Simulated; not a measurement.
Species: Ra II. Configuration: [Rn] 7s1. Method: Dirac Kohn-Sham, exchange-only B88, spin-unpolarised, spherical densities, point nucleus; computed with a radial shooting solver on a logarithmic mesh with Libxc functionals.

Radial electron density D(r) = 4 pi r^2 rho(r):

```
   r/bohr * D(r) (the largest magnitude, 168, reaches the edge; | marks zero)
 0.001078 |      *
 0.001266 |       *
 0.001485 |         *
 0.001743 |           *
 0.002062 |              *
 0.002419 |                 *
 0.002839 |                    *
 0.003332 |                        *
  0.00391 |                            *
 0.004588 |                                *
 0.005384 |                                    *
 0.006319 |                                       *
 0.007415 |                                         *
 0.008701 |                                          *
  0.01021 |                                           *
  0.01198 |                                          *
  0.01406 |                                        *
   0.0165 |                                      *
  0.01937 |                                     *
  0.02273 |                                      *
  0.02688 |                                          *
  0.03155 |                                               *
  0.03702 |                                                    *
  0.04344 |                                                      *
  0.05098 |                                                     *
  0.05983 |                                                 *
  0.07021 |                                            *
  0.08239 |                                           *
  0.09669 |                                              *
   0.1135 |                                                   *
   0.1332 |                                                   *
   0.1563 |                                             *
   0.1834 |                                    *
   0.2152 |                               *
   0.2525 |                                *
   0.2963 |                                    *
   0.3505 |                                  *
   0.4114 |                           *
   0.4827 |                  *
   0.5665 |             *
   0.6648 |           *
   0.7801 |         *
   0.9155 |       *
    1.074 |     *
    1.261 |   *
     1.48 |  *
    1.736 | *
    2.038 | *
    2.391 |*
    2.806 |*
    3.293 *
    3.864 *
    4.571 *
    5.364 *
    6.295 *
    7.387 *
    8.669 *
    10.17 *
    11.94 *
```

D(r) has 4 maxima, at r = 0.00958, 0.0449, 0.125, 0.313 bohr, and minima at 0.0192, 0.0792, 0.224 bohr, inside which lie 2.05, 10.93, 30.15 electrons.

Cost: the calculation behind this took 0.25 s of wall time on one thread (processor not recorded).
